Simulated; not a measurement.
Ideal-gas functions of `F[SiH](F)O[SiH3]` at 600 K and 1 bar, from a frequency run at PBE0-D4/def2-TZVP.

Molar mass 114.2 g/mol, point group Cs (symmetry number 1), electronic degeneracy 1, moments of inertia 85.37, 286.306, 329.158 u Å². Harmonic wavenumbers (cm⁻¹, unscaled): 20, 31, 67, 298, 305, 419, 595, 728, 733, 835, 843, 908, 955, 955, 972, 984, 1175, 2242, 2246, 2254, 2340.

Use S(trans) = R[1.5 ln M + 2.5 ln T − 1.1517]; rotational temperatures θ = 24.2544 K / I; S(rot) = R[ln(√π/σ · √(T³/θAθBθC)) + 1.5]; for each mode x = 1.438777 ν̃/T, S = R[x/(eˣ − 1) − ln(1 − e⁻ˣ)] and H = RT x/(eˣ − 1); 1 cm⁻¹ = 0.0119627 kJ/mol; R = 8.31446 J/(mol·K).

Q: By hand: the entropy, in J/(mol·K).

A: Translation 182.5. Rotation: θ = 0.2841, 0.0847, 0.0737 K, giving 123.3. Vibration, mode by mode: 33.57, 29.93, 23.53, 11.28, 11.10, 8.62, 6.03, 4.66, 4.62, 3.80, 3.75, 3.31, 3.03, 3.03, 2.94, 2.87, 2.00, 0.25, 0.24, 0.24, 0.20, in all 159.0. Electronic 0.0. Sum 464.8 J/(mol·K).

Q: By hand: H − E and G − E in kJ/mol, counted from the electronic energy.

A: Zero-point energy ½ × 19905 × 0.0119627 = 119.1; thermal vibration 40.8; translation, rotation and pV give 4 RT = 20.0. H − E = 179.9 kJ/mol, and G − E = 179.9 − 600 × 464.8/1000 = -99.0 kJ/mol.

Vibration gives 34 % of the entropy, 87.0 J/(mol·K) of it from the modes under 150 cm⁻¹: soft modes count most, and the harmonic formula is weakest for them. The sum counts one conformer and one mirror image; others add a mixing term.

Wall-clock times of runs on this molecule (9 atoms): PBE0-D4/def2-TZVP relaxation, 30 s; PBE0-D4/def2-TZVP vibrational analysis, 2.1 min. They ran on 4 threads of Intel Xeon Platinum 8375C. The hosts were shared, so the times are rough. The program was a development build.
